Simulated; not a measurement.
Reactions of AlBClFH$_{5}$NSi, SMILES `B[NH][AlH][SiH](F)Cl`.

Gas-phase electronic energies from the program, PBE0-D4/def2-TZVP geometries. CBS: MP2 limit from def2 TZ/QZ plus the TZ coupled-cluster correction, frozen cores. This one scheme is used for every species. DFT in def2-TZVPP. For Ge, Se outer-core shells are correlated without core-valence functions, which leaves a few kJ/mol of doubt a bond. Scalar relativity is left out up to krypton. Each species was taken in one conformer, which may not be the lowest.

```
                                                                             reaction  r2SCAN-D4 (kJ/mol)  ωB97X-V (kJ/mol)  CCSD(T)/CBS(def2) (kJ/mol)
                `B[NH][AlH][SiH](F)Cl` + `B[SeH]` → `B[NH][AlH][SeH]` + `B[SiH](F)Cl`                 -11               -13                         -13
`B[NH][AlH][SiH](F)Cl` + `CO[SiH](O)Cl` → `O[Si@H](Cl)[Si@H](F)Cl` + `B[NH][AlH][O]C`                 -10                 0                           0
      `B[NH][AlH][SiH](F)Cl` + `[NH2][GeH3]` → `F[SiH](Cl)[NH][GeH3]` + `B[NH][AlH2]`                 -90               -93                         -95
           `B[NH][AlH][SiH](F)Cl` + `[SiH3]Cl` → `F[SiH](Cl)[SiH2]Cl` + `B[NH][AlH2]`                   4                 5                           6
                                   `B[NH][AlH][SiH](F)Cl` → `F[Si]Cl` + `B[NH][AlH2]`                 154               148                         141
            `B[NH][AlH][SiH](F)Cl` + `NCF` → `B[NH][AlH2]` + `N[C@@H](F)[Si@@H](F)Cl`                  14                13                          15
                         `B[NH][AlH][SiH](F)Cl` + H–F → `F[SiH](F)Cl` + `B[NH][AlH2]`                -160              -158                        -156
                        `B[NH][AlH][SiH](F)Cl` + HCl → `F[SiH](Cl)Cl` + `B[NH][AlH2]`                -108              -106                        -106
```

Largest T1 diagnostic: 0.014, for `F[Si]Cl`.

Wall times of runs on species here (2 to 12 atoms): PBE0-D4/def2-TZVPP single point (19 runs), 0.15 to 13 s each on 2 to 4 threads; wB97X-V/def2-TZVPP single point (19 runs), 0.4 to 15 s each on 2 to 4 threads; CCSD(T)/def2-TZVPP single point (19 runs), 0.25 s to 6.5 min each on 2 to 4 threads, plus one NVIDIA H100 GPU for one of the runs; PBE0-D4/def2-TZVP vibrational analysis (15 runs), 1.2 s to 4.1 min each on 2 to 4 threads. They ran on various AMD EPYC, Arm Neoverse and Intel Xeon processors (where recorded). Some hosts and some GPUs were shared, so the times are rough. The program was a development build.
